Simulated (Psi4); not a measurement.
Psi4 was given this input:
```
memory 2 GB

molecule mol {
0 1
Ge    0.234222   -0.025314    0.369714
N     1.677659   -1.029805    0.005944
N     0.707983    1.730115    0.408705
O    -0.905023   -0.478591   -0.928672
C    -2.292222   -0.256095   -0.939698
H    -0.380771   -0.353756    1.703155
H     1.557617   -1.716626   -0.723561
H     2.545710   -0.536671   -0.137867
H     1.019978    2.125885   -0.467756
H     0.053738    2.372771    0.830793
H    -2.525304    0.769685   -1.240652
H    -2.745479   -0.443429    0.037342
H    -2.726583   -0.944688   -1.667297
}

set {
  basis sto-3g
  reference rks
}

energy('pbe0')
print_variables()
```

Task: What total energy does PBE0/STO-3G run with Psi4 1.11 give?

Result: -2277.2981 Eh

Task: What is the computed number of basis functions (PBE0/STO-3G)?

Result: 46

Task: What is the computed nuclear repulsion energy (PBE0/STO-3G)?

Result: 412.4061 Eh

Task: What is the computed dipole moment (PBE0/STO-3G)?

Result: 1.65 D
